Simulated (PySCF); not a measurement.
Field gradients from PBE0/pcSseg-1 densities (PySCF, non-relativistic) at GFN2-xTB geometries, isolated species, one conformer each; χzz is the principal value of largest magnitude, with Q(14N) = 0.02044 b. GFN2-xTB bond lengths can be off by several hundredths of an ångström, more for odd bonds, and the gradients follow them. With so small a basis the couplings can be 20 % off.

Question: Rank these 14N sites by the size of the quadrupole coupling, smallest first.
A. N1 (nitrile nitrogen) in `[N:1]#[C:2][CH2:3]/[CH:4]=[C:5]1[CH:6]=[C:7]/1[C:8]#[N:9]`
B. N7 (nitrile nitrogen) in `[CH:1]#[C:2][C:3]#[C:4][C@@H:5]([C:6]#[N:7])[N:8]=[CH2:9]`
C. The nitrogen bonded to C, P and H of `CNP1CCC(C)CC1`
D. N8 (ring nitrogen) in `[CH2:1]=[C:2]([CH3:3])[c:4]1[cH:5][n-:6][cH:7][n:8]1`
E. N8 (ring nitrogen) in `[F:1][c:2]1[cH:3][cH:4][cH:5][c:6]2[n-:7][n:8][n:9][c:10]12`
F. The tertiary amine nitrogen of `C=CCP(C)CN(C)C`

Answer: D (3.957 MHz), A (4.628 MHz), B (4.828 MHz), C (5.237 MHz), E (5.631 MHz), F (6.172 MHz).

All sites together:

| nucleus | site | Vzz (au) | η | χzz (MHz) |
| --- | --- | --- | --- | --- |
| 14N | N7 (nitrile nitrogen) in [CH:1]#[C:2][C:3]#[C:4][C@@H:5]([C:6]#[N:7])[N:8]=[CH2:9] | -1.005 | 0.09 | -4.828 |
| 14N | N8 (ring nitrogen) in [F:1][c:2]1[cH:3][cH:4][cH:5][c:6]2[n-:7][n:8][n:9][c:10]12 | -1.173 | 0.13 | -5.631 |
| 14N | N8 (ring nitrogen) in [CH2:1]=[C:2]([CH3:3])[c:4]1[cH:5][n-:6][cH:7][n:8]1 | -0.824 | 0.09 | -3.957 |
| 14N | the nitrogen bonded to C, P and H of CNP1CCC(C)CC1 | -1.090 | 0.17 | -5.237 |
| 14N | N1 (nitrile nitrogen) in [N:1]#[C:2][CH2:3]/[CH:4]=[C:5]1[CH:6]=[C:7]/1[C:8]#[N:9] | -0.964 | 0.03 | -4.628 |
| 14N | the tertiary amine nitrogen of C=CCP(C)CN(C)C | -1.285 | 0.04 | -6.172 |

Timing: 6 timed runs behind this (PBE0/pcSseg-1 NMR shielding; inputs of 13 to 25 atoms) took 18 to 67 s of wall time each (median 36 s), on one thread of various Arm Neoverse processors. The hosts were shared with other jobs, which can slow a run.
